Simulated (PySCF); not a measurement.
In(F)2(OH)(OH2) (F2H3InO2), SMILES O.[OH][In]([F])[F] (of its parts, which are bonded in the computed structure), neutral, multiplicity 1.

The structure is a stationary point at r2SCAN-D4/def2-SVP. The structure was generated by enumeration; whether it is a known compound was not checked. The def2 effective core potentials stand for the cores of In; spin–orbit coupling is left out. One conformer was computed; it need not be the lowest.

Calculation: TDDFT-PBE/def2-SVPD run with PySCF.

Vertical excitations. The molecule is in vacuum.

Computed lowest excited states:
```
state  energy (eV)  λ (nm)      f                                                             main pairs
-----  -----------  ------  -----  ---------------------------------------------------------------------
S1            4.36     284  0.015                                                        HOMO→LUMO 100 %
S2            5.32     233  0.058                                     HOMO−1→LUMO 65 %, HOMO−2→LUMO 24 %
S3            5.42     229  0.024  HOMO−2→LUMO 48 %, HOMO−3→LUMO 29 %, HOMO−1→LUMO 10 %, HOMO−5→LUMO 7 %
S4            5.44     228  0.005                   HOMO−3→LUMO 55 %, HOMO−4→LUMO 31 %, HOMO−2→LUMO 11 %
S5            5.53     224  0.038                   HOMO−4→LUMO 63 %, HOMO−3→LUMO 15 %, HOMO−2→LUMO 12 %
S6            5.91     210  0.045                                                       HOMO−5→LUMO 78 %
S7            6.43     193  0.022                                                       HOMO→LUMO+1 83 %
S8            6.60     188  0.022                                     HOMO−6→LUMO 75 %, HOMO−7→LUMO 16 %
S9            6.97     178  0.057                                     HOMO−7→LUMO 71 %, HOMO−6→LUMO 11 %
S10           7.01     177  0.008                                                     HOMO−1→LUMO+1 88 %
T1            3.98     312      0                                                        HOMO→LUMO 100 %
T2            4.53     274      0                                                       HOMO−1→LUMO 98 %
T3            5.07     245      0                                                       HOMO−2→LUMO 96 %
T4            5.15     241      0                                                       HOMO−3→LUMO 97 %
```
Triplets are in the Tamm–Dancoff approximation, which puts them higher than full response would, so one can lie above its singlet here.
